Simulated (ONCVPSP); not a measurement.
# How hard is this H ONCV potential?

* Element: hydrogen (H)
* Generator: ONCVPSP 4.0.1
* Type: optimised norm-conserving Vanderbilt (ONCV)
* Functional: PBEsol
* Relativity: fully relativistic
* Frozen core: none
* Valence charge: 1
* Reference configuration: 1s1
* Partial waves: 1s: rc 1.15 bohr, ncon 4, nbas 8, qcut 5.6 1/bohr, 2 projectors, debl 2 Ha; p scattering state at 0.33 Ha: rc 1.05 bohr, ncon 4, nbas 8, qcut 7.6 1/bohr, 2 projectors, debl 1.7 Ha
* Local potential: polynomial inside 0.95 bohr (lpopt 5, dvloc0 3 Ha)
* Core correction: none

Open shells are filled in proportion to 2j + 1.

Q: For each optimised wave give the share of its norm inside rc, the residual kinetic energy above qcut (Ha) and the cutoffs (Ha) for errors of 10, 1, 0.1 and 0.01 mHa per electron.

A:

```json
{"wave": "1s", "norm inside rc": "0.361", "residual KE": "4.6e-04", "10 mHa": "7.2", "1 mHa": "13.5", "0.1 mHa": "50.9", "0.01 mHa": "125.0"}
{"wave": "s projector 2", "norm inside rc": "0.098", "residual KE": "9.1e-04", "10 mHa": "8.7", "1 mHa": "15.5", "0.1 mHa": "23.8", "0.01 mHa": "72.7"}
{"wave": "p projector 1 j=3/2", "norm inside rc": "0.025", "residual KE": "7.2e-07", "10 mHa": "1.7", "1 mHa": "4.2", "0.1 mHa": "10.3", "0.01 mHa": "18.7"}
{"wave": "p projector 2 j=3/2", "norm inside rc": "0.105", "residual KE": "7.3e-06", "10 mHa": "5.4", "1 mHa": "10.6", "0.1 mHa": "19.4", "0.01 mHa": "27.8"}
{"wave": "p projector 1 j=1/2", "norm inside rc": "0.025", "residual KE": "7.2e-07", "10 mHa": "1.7", "1 mHa": "4.2", "0.1 mHa": "10.4", "0.01 mHa": "18.7"}
{"wave": "p projector 2 j=1/2", "norm inside rc": "0.105", "residual KE": "7.4e-06", "10 mHa": "5.4", "1 mHa": "10.6", "0.1 mHa": "19.4", "0.01 mHa": "27.8"}
```

The occupied waves need 13 Ha and 51 Ha for 1 and 0.1 mHa.

The ONCVPSP run behind this took 2.4 s on one thread (processor not recorded).
